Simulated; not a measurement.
Computed with an electronic-structure code on PBE0-D4/def2-TZVP structures; ΔE is electronic, products minus reactants. CCSD(T)/CBS adds triple-zeta CCSD(T) − MP2 to the extrapolated MP2 energy (def2 sets, frozen cores). This one scheme is used for every species. One conformer a species, not always the lowest.

Reaction (ligand exchange at the Si–N bond): `C#CN(C)[SiH2]F` + NH₃ → `N[SiH2]F` + `C#CNC`

```json
{"species": "`C#CN(C)[SiH2]F`", "CCSD(T)/CBS(def2) energy (Eh)": "-561.34770"}
{"species": "NH₃", "CCSD(T)/CBS(def2) energy (Eh)": "-56.50880"}
{"species": "`N[SiH2]F`", "CCSD(T)/CBS(def2) energy (Eh)": "-446.07709"}
{"species": "`C#CNC`", "CCSD(T)/CBS(def2) energy (Eh)": "-171.77864"}
```

Problem. Work out ΔE.

Solution. ΔE = (-446.07709) + (-171.77864) − (-561.34770) − (-56.50880) = 0.00077 Eh = +0.02 eV.

Largest T1 diagnostic among the species: 0.012.

The D4 term adds +0.09 eV with B3LYP and +0.05 eV with PBE0; it sums over pairs of atoms, weighted by their polarisabilities, and B3LYP, whose exchange is more repulsive, gets the larger term. In def2-TZVPP, CCSD(T) changes the Hartree–Fock value by +0.14 eV (the triples alone add +0.02 eV) and MP2 changes it by +0.16 eV.

B3LYP here is the variant with VWN-RPA as its local correlation; programs differ in this.

Wall times of runs on species here (4 to 12 atoms): PBE0-D4/def2-TZVPP single point (4 runs), 0.46 to 3.5 s each on 2 to 4 threads; PBE0-D4/def2-TZVP vibrational analysis (3 runs), 7.5 to 85 s each on 2 threads. They ran on AMD EPYC 7R13 or Arm Neoverse V1 (where recorded). Some hosts were shared, so the times are rough. The program was a development build.
